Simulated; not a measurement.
All-electron atom: Sg+ in [Rn] 5f14 6d3 7s2 (the NIST ground configuration).

All-electron calculation, scalar-relativistic Kohn-Sham, Wu-Cohen GGA, spin-polarised, spherical densities, finite nucleus; open shells are filled with parallel spins first (spin-orbit coupling, left out, can overturn this in heavy ions); Fermi nuclear charge, rms radius 5.97 fm (estimated from 0.836 A^(1/3) + 0.57 fm). Program: a radial shooting solver on a logarithmic mesh with Libxc functionals.

Energy parts (hartree):
total: -40451.8109
kinetic: 51242.1246
electron-nucleus: -105722.1680
Hartree: 14639.8100
exchange-correlation: -611.5775

Orbitals (lengths in bohr, moments of r in powers of bohr):
[
 {"orbital": "1s up", "occ.": "1", "eigenvalue (hartree)": "-6089.254", "<r>": "0.01087"},
 {"orbital": "1s down", "occ.": "1", "eigenvalue (hartree)": "-6089.254", "<r>": "0.01087"},
 {"orbital": "2s up", "occ.": "1", "eigenvalue (hartree)": "-1207.243", "<r>": "0.04559"},
 {"orbital": "2s down", "occ.": "1", "eigenvalue (hartree)": "-1207.241", "<r>": "0.04559"},
 {"orbital": "2p up", "occ.": "3", "eigenvalue (hartree)": "-941.2426", "<r>": "0.04465"},
 {"orbital": "2p down", "occ.": "3", "eigenvalue (hartree)": "-941.2405", "<r>": "0.04465"},
 {"orbital": "3s up", "occ.": "1", "eigenvalue (hartree)": "-318.4838", "<r>": "0.1184"},
 {"orbital": "3s down", "occ.": "1", "eigenvalue (hartree)": "-318.4831", "<r>": "0.1184"},
 {"orbital": "3p up", "occ.": "3", "eigenvalue (hartree)": "-246.8549", "<r>": "0.1263"},
 {"orbital": "3p down", "occ.": "3", "eigenvalue (hartree)": "-246.8542", "<r>": "0.1263"},
 {"orbital": "3d up", "occ.": "5", "eigenvalue (hartree)": "-198.0459", "<r>": "0.1159"},
 {"orbital": "3d down", "occ.": "5", "eigenvalue (hartree)": "-198.0444", "<r>": "0.1159"},
 {"orbital": "4s up", "occ.": "1", "eigenvalue (hartree)": "-88.08652", "<r>": "0.2531"},
 {"orbital": "4s down", "occ.": "1", "eigenvalue (hartree)": "-88.08469", "<r>": "0.2531"},
 {"orbital": "4p up", "occ.": "3", "eigenvalue (hartree)": "-64.84361", "<r>": "0.2796"},
 {"orbital": "4p down", "occ.": "3", "eigenvalue (hartree)": "-64.84194", "<r>": "0.2796"},
 {"orbital": "4d up", "occ.": "5", "eigenvalue (hartree)": "-46.24577", "<r>": "0.2887"},
 {"orbital": "4d down", "occ.": "5", "eigenvalue (hartree)": "-46.24378", "<r>": "0.2887"},
 {"orbital": "4f up", "occ.": "7", "eigenvalue (hartree)": "-28.18674", "<r>": "0.2762"},
 {"orbital": "4f down", "occ.": "7", "eigenvalue (hartree)": "-28.18490", "<r>": "0.2762"},
 {"orbital": "5s up", "occ.": "1", "eigenvalue (hartree)": "-21.60801", "<r>": "0.5058"},
 {"orbital": "5s down", "occ.": "1", "eigenvalue (hartree)": "-21.60362", "<r>": "0.5058"},
 {"orbital": "5p up", "occ.": "3", "eigenvalue (hartree)": "-14.00713", "<r>": "0.5793"},
 {"orbital": "5p down", "occ.": "3", "eigenvalue (hartree)": "-14.00327", "<r>": "0.5793"},
 {"orbital": "5d up", "occ.": "5", "eigenvalue (hartree)": "-7.43701", "<r>": "0.6617"},
 {"orbital": "5d down", "occ.": "5", "eigenvalue (hartree)": "-7.43295", "<r>": "0.6615"},
 {"orbital": "5f up", "occ.": "7", "eigenvalue (hartree)": "-1.43157", "<r>": "0.8642"},
 {"orbital": "5f down", "occ.": "7", "eigenvalue (hartree)": "-1.41914", "<r>": "0.8590"},
 {"orbital": "6s up", "occ.": "1", "eigenvalue (hartree)": "-3.67495", "<r>": "1.082"},
 {"orbital": "6s down", "occ.": "1", "eigenvalue (hartree)": "-3.65074", "<r>": "1.078"},
 {"orbital": "6p up", "occ.": "3", "eigenvalue (hartree)": "-1.83516", "<r>": "1.370"},
 {"orbital": "6p down", "occ.": "3", "eigenvalue (hartree)": "-1.78887", "<r>": "1.361"},
 {"orbital": "6d up", "occ.": "3", "eigenvalue (hartree)": "-0.46327", "<r>": "2.139"},
 {"orbital": "6d down", "occ.": "0", "eigenvalue (hartree)": "-0.40001", "<r>": "2.175"},
 {"orbital": "7s up", "occ.": "1", "eigenvalue (hartree)": "-0.54603", "<r>": "2.750"},
 {"orbital": "7s down", "occ.": "1", "eigenvalue (hartree)": "-0.49003", "<r>": "2.821"}
]

The highest occupied level is 6d up at -12.606 eV. For comparison, the ionisation energy in NIST's Atomic Spectra Database is 17.1 eV (semi-empirical). In exact Kohn-Sham theory the highest level is minus the ionisation energy, but local and semilocal functionals leave it too shallow, through self-interaction and a potential that decays too fast; potentials with the right tail come closer.

Cost: the run behind this took 0.5 s (wall time) on one thread (processor not recorded).
